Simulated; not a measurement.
Starting geometry of a relaxation: C3H7Al (intended: SMILES C=[CH][AlH][CH3]), force-field geometry of the drawing.

```xyz
11

C      1.7941    -0.7345     0.4076
C      1.4816     0.4648    -0.0828
Al    -0.3927     0.9880    -0.4130
C     -1.8655    -0.2901    -0.0113
H      1.0231    -1.4624     0.6410
H      2.8331    -0.9960     0.5796
H      2.2668     1.1786    -0.3096
H     -0.7274     2.4339    -1.0015
H     -1.7303    -1.2097    -0.6168
H     -1.8430    -0.5506     1.0667
H     -2.8400     0.1780    -0.2598
```
Charge 0, spin multiplicity 1.

Does this structure survive relaxation with PBE/def2-TZVP, restricted, and what comes out?

After 6 energy evaluations the energy has fallen by 1.22 kcal/mol and the intended bonds are there. The end point (Cs): first-order saddle, 48i cm⁻¹. The lowest imaginary mode moves mainly H9, H10, H11. The symmetry of the start probably held the run here.
Followed downhill from there, the structure relaxes by a further 0.14 kcal/mol and now the bonds are those of the previous point (now against before: another conformation, C–Al–C–H torsions 0/121/122/180° against 59/180°). The end point (Cs): minimum.

Final geometry:
```xyz
11

C      1.8272    -0.7711     0.2456
C      1.4678     0.4816    -0.0914
Al    -0.4056     1.0202    -0.2745
C     -1.8591    -0.2658     0.0293
H      1.0857    -1.5554     0.4348
H      2.8723    -1.0860     0.3519
H      2.2880     1.1932    -0.2598
H     -0.7471     2.5330    -0.6772
H     -1.5161    -1.2766     0.2929
H     -2.5211     0.0852     0.8381
H     -2.4935    -0.3500    -0.8684
```

Another start of this set ends 0.33 kcal/mol lower at this level (same bonds; that end against this one: another conformation, C–Al–C–C torsions 180° against 0°; Cs). The multiplicity was held at 1; other spin states were not compared, and one may lie lower. Bonds are judged by distance (1.2 times the sum of covalent radii, 1.32 for bridging hydrogen, 1.5 where pieces are held stiffly; atoms across a flat four-ring of two O, N, S or halogen bridges, and doubly bridged s-block atoms, are not joined).

The first relaxation and Hessian took around 3 core-minutes (rough).
